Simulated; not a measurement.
Results of a calculation; reference values are marked as such.
All-electron atom: Es3+ in [Rn] 5f10. Code: a radial shooting solver on a logarithmic mesh with Libxc functionals. Model: non-relativistic Kohn-Sham, PBE, spin-polarised, spherical densities, point nucleus; open shells are filled with parallel spins first (spin-orbit coupling, left out, can overturn this in heavy ions); relativity is left out, which matters for an element this heavy.

Unscreened Slater integrals over Kohn-Sham orbitals (eV). They are taken over the spin-up orbitals.

\begin{tabular}{lr}
integral & value \\ \hline
F0(5f,5f) & 24.459 \\
F2(5f,5f) & 12.285 \\
F4(5f,5f) & 8.0756 \\
F6(5f,5f) & 5.9509 \\
F0(5f,6p) & 17.270 \\
F2(5f,6p) & 6.8860 \\
G2(5f,6p) & 3.6067 \\
G4(5f,6p) & 2.7956 \\
F0(5f,6s) & 18.699 \\
G3(5f,6s) & 4.0029 \\
F0(6p,6p) & 14.730 \\
F2(6p,6p) & 8.1067 \\
F0(6p,6s) & 15.464 \\
G1(6p,6s) & 10.694 \\
F0(6s,6s) & 16.356 \\
\end{tabular}

Derived for the open shells (J is the average intra-shell exchange parameter used in DFT+U). 5f: F4/F2 = 0.657, F6/F2 = 0.484, J = (286 F2 + 195 F4 + 250 F6)/6435 = 1.022 eV.

Timing: the calculation behind this took 0.26 s of wall time on one thread (processor not recorded).
